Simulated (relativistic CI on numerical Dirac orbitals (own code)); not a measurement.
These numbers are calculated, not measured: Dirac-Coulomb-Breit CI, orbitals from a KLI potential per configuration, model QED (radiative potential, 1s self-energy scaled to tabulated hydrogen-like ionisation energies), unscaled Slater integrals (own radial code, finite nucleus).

The strongest absorption lines from the ground level of an ion, among the configurations computed and to levels below about 6170 eV (vacuum wavelength in Å, gf): 2.1896 (3.6), 2.5962 (0.64), 2.5976 (0.57), 2.6012 (0.48), 5.6581 (1.8), 5.6690 (0.44), 15.365 (1.2), 15.509 (0.7).

(1) Which ion is it?
A. Mt90+
B. Lv97+
C. No85+
D. No83+

Answers

(1) D. No83+ has 19 electrons and the ground level 3s²3p⁶3d ²D3/2; the strongest line goes to 3s²3p⁶4f ²F°5/2. The pattern of lines fixes the number of electrons, and along that sequence the line energies rise steadily with the charge (about as its square where n changes within one kind of shell, about linearly where n is kept but much faster in heavy ions where fine structure, which grows about as Z⁴, sets the gap, and irregularly where shells cross), which fixes Z. Configurations outside the model, such as inner-shell arrays, can give stronger lines. At this charge energies of transitions that change n are usually good to better than 1 %, and those within a shell (Δn = 0) to a few per cent.

LS names give the leading component of a level, which can be under half, so a name can repeat, a term be missing and a line seem to break the LS rules.

The run behind this took 0.5 s on one thread of Arm Neoverse V2. The host was shared, so the time is rough.
